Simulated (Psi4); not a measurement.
Psi4 was given this input:
```
memory 2 GB

molecule mol {
0 1
  Si   -0.000000   -0.000000   -1.119673
  S     0.000000    0.000000    0.979714
}

set basis def2-sv(p)
set reference rhf

energy('scf')
print_variables()
```

### Question
What does this run give for the dipole moment, number of basis functions, total energy?

### Answer

```
Quantity                           Result
-------------------------  --------------
dipole moment                      2.99 D
number of basis functions              36
total energy               -686.239794 Ha
```
